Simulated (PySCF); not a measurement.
Computed IR spectrum (relative IR intensity) of a molecule C₃H₆BFO₂. Geometry optimised at PBE-D3(BJ)/def2-SVP. The values are those of a single conformer. The numbers are results of PBE-D3(BJ)/def2-SVP in PySCF, not measurements. Harmonic, unscaled wavenumbers; measured fundamentals usually lie a few per cent lower.

ν (cm⁻¹): 354 (vw), 391 (vw), 480 (s), 496 (w), 575 (w), 661 (w), 729 (w), 773 (w), 947 (w), 969 (m), 981 (m), 986 (m), 1009 (w), 1026 (vw), 1133 (w), 1192 (m), 1230 (m), 1341 (w), 1388 (vs), 1411 (s), 1438 (s), 3062 (vw), 3064 (vw), 3076 (w), 3730 (m), 3766 (m) (against the strongest line: vs over 80 %, s over 45 %, m over 15 %, w over 4 %, vw less)

**Question.** Identify the compound among the candidates.
A) C[C@@]1(F)COB1O
B) CO[C@@H]1COB1F
C) C/C=C(\F)B(O)O
D) OB(O)[C@@H]1C[C@@H]1F

**Answer.** D, OB(O)[C@@H]1C[C@@H]1F
